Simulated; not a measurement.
Values are calculated unless marked as measured or tabulated.
The hassium ion Hs1.75+, 106.25 electrons, occupied as [Rn] 5f14 6d4.25 7s1 7p1 (fractional occupations, a model configuration).

Level of theory: scalar-relativistic Kohn-Sham, PBE, spin-unpolarised, spherical densities, finite nucleus; Fermi nuclear charge, rms radius 5.97 fm (estimated from 0.836 A^(1/3) + 0.57 fm) (a radial shooting solver on a logarithmic mesh with Libxc functionals).

Energy parts (hartree):
| part | energy |
|---|---|
| total | -42523.9388 |
| kinetic | 54613.8690 |
| electron-nucleus | -111758.1503 |
| Hartree | 15255.9595 |
| exchange-correlation | -635.6169 |

Orbitals (lengths in bohr, moments of r in powers of bohr):
orbital  occ.  eigenvalue (hartree)       <r^4>
1s          2             -6399.728   7.843e-08
2s          2             -1280.260   9.793e-06
2p          6             -986.6723  0.00001107
3s          2             -339.9467   0.0003466
3p          6             -261.1522   0.0004873
3d         10             -209.4635   0.0003890
4s          2             -95.40226    0.006529
4p          6             -69.86080     0.01018
4d         10             -50.16976     0.01240
4f         14             -31.32737     0.01162
5s          2             -24.19983     0.09797
5p          6             -15.80529      0.1747
5d         10              -8.77876      0.3116
6s          2              -4.59878       1.922
6p          6              -2.47268       4.945
5f         14              -2.33482      0.9914
7s          1              -0.86728       66.96
6d       4.25              -0.85763       25.50
7p          1              -0.49594       234.5

The highest occupied level is 7p at -13.495 eV. The density falls to 0.001 e/bohr^3 at r = 4.44 bohr. The electron density at the nucleus is 2.821e+07 e/bohr^3 (large components only).

Timing: the calculation behind this took 0.26 s on one thread (processor not recorded).
